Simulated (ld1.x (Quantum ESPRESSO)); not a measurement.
## Logarithmic derivatives: Zn (Z = 30), TM

* Element: zinc
* Generator: ld1.x (Quantum ESPRESSO) 7.5
* Type: norm-conserving Troullier–Martins (Kleinman–Bylander form)
* Functional: PW91
* Relativity: scalar-relativistic
* Frozen core: [Ne]
* Valence charge: 20
* Reference configuration: 3s2 3p6 3d10 4s1 4p0 (charge +1)
* Partial waves: 3s (bound): rc 1.05 bohr; 3p (bound): rc 0.90 bohr; 3d (bound): rc 0.75 bohr
* Local potential: all-electron potential smoothed inside 0.80 bohr (lloc = -1)
* Core correction: Bessel-smoothed model core, default radius (core density twice the valence density)

Occupied shells without a wave of their own: 4s. They enter only through the test configuration that unscreens the potential, and ld1.x also counts them in the model core charge.

The phase is arctan(r·u′/u) with u = r·R(r), unwrapped; energies in Ry, scanned from -12 to 5 Ry. A pole is an energy at which the radial function vanishes at the test radius. The pseudo phase is shifted by a multiple of π to meet the all-electron one at the reference energy, and phase errors are pseudo minus all-electron; the curves can meet again beyond the range given. Levels narrower than the energy grid can be missing from the lists of poles.

Q: For each channel, where are the poles, and over which energies does the pseudopotential scatter like the atom?

A:

```
channel  radius (bohr)  reference energy (Ry)  poles, all-electron  poles, pseudo  unbroken range about the reference energy with phases within 0.05 rad  phase error 1 Ry above the reference energy (rad)
      s           1.15                 -10.21                -8.54          -8.55                                                              below 0.0                                             -0.001
      p           1.15                  -6.85                -4.86          -4.87                                                        the whole range                                             -0.000
      d           1.15                  -1.46                 0.94           0.95                                                        the whole range                                             +0.001
```

The potential misses its own reference levels by up to 0.5 eV. ld1.x takes every shell without a wave as core, so the model core holds the 4s electrons as well and exchange and correlation see them twice. This cancels in the reference configuration, but the file is broken for other ones, and its errors say nothing about a proper core correction.

Phases in the p channel:

```tsv
E (Ry)	all-electron	pseudo
-12.00	1.189	1.189
-11.76	1.177	1.176
-11.52	1.163	1.162
-11.28	1.147	1.146
-11.04	1.129	1.128
-10.80	1.108	1.108
-10.56	1.085	1.084
-10.32	1.057	1.056
-10.08	1.024	1.023
-9.84	0.984	0.983
-9.60	0.935	0.934
-9.36	0.874	0.872
-9.12	0.794	0.793
-8.88	0.691	0.689
-8.64	0.551	0.549
-8.40	0.362	0.360
-8.16	0.114	0.112
-7.92	-0.185	-0.186
-7.68	-0.489	-0.490
-7.44	-0.752	-0.752
-7.20	-0.955	-0.955
-6.96	-1.105	-1.105
-6.72	-1.217	-1.217
-6.48	-1.302	-1.302
-6.24	-1.368	-1.368
-6.00	-1.420	-1.420
-5.76	-1.463	-1.463
-5.52	-1.498	-1.498
-5.28	-1.528	-1.528
-5.04	-1.554	-1.554
-4.80	-1.576	-1.577
-4.56	-1.596	-1.597
-4.32	-1.614	-1.614
-4.08	-1.630	-1.631
-3.84	-1.645	-1.645
-3.60	-1.658	-1.659
-3.36	-1.671	-1.671
-3.12	-1.683	-1.683
-2.88	-1.694	-1.695
-2.64	-1.704	-1.705
-2.40	-1.714	-1.715
-2.16	-1.724	-1.725
-1.92	-1.734	-1.735
-1.68	-1.743	-1.744
-1.44	-1.752	-1.753
-1.20	-1.761	-1.762
-0.96	-1.769	-1.771
-0.72	-1.778	-1.780
-0.48	-1.787	-1.788
-0.24	-1.795	-1.797
0.00	-1.804	-1.806
0.24	-1.813	-1.815
0.48	-1.822	-1.824
0.72	-1.831	-1.833
0.96	-1.840	-1.843
1.20	-1.849	-1.853
1.44	-1.859	-1.863
1.68	-1.869	-1.873
1.92	-1.879	-1.883
2.16	-1.890	-1.895
2.40	-1.901	-1.906
2.64	-1.913	-1.918
2.88	-1.925	-1.931
3.12	-1.938	-1.944
3.36	-1.951	-1.958
3.60	-1.966	-1.973
3.84	-1.980	-1.989
4.08	-1.996	-2.006
4.32	-2.013	-2.024
4.56	-2.031	-2.044
4.80	-2.051	-2.064
```

Timing: the calculation behind this took 2.2 s (wall time) on one thread (processor not recorded).
